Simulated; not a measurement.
The numbers below are computed, except where a source is named.
Species: Fe21+. Configuration: [He] 2s2 2p1 (the NIST ground configuration). Code: a radial shooting solver on a logarithmic mesh with Libxc functionals. Model: scalar-relativistic Kohn-Sham, PBE, spin-unpolarised, spherical densities, point nucleus.

Unscreened Slater integrals over Kohn-Sham orbitals (hartree). Empty in this configuration: 3s.

F0(2p,2p): 4.3170
F2(2p,2p): 2.0695
F0(2p,2s): 3.9266
G1(2p,2s): 2.2117
F0(2p,1s): 5.8333
G1(2p,1s): 1.1033
F0(2p,3s): 2.0390
G1(2p,3s): 0.21805
F0(2s,2s): 3.6826
F0(2s,1s): 5.1556
G0(2s,1s): 0.51170
F0(2s,3s): 1.9885
G0(2s,3s): 0.17243
F0(1s,1s): 16.171
F0(1s,3s): 2.3375
G0(1s,3s): 0.12502
F0(3s,3s): 1.5612

Derived for the open shells (J is the average intra-shell exchange parameter used in DFT+U). 2p: J = F2/5 = 0.4139 hartree.

The run behind this took 0.07 s of wall time on one thread (processor not recorded).
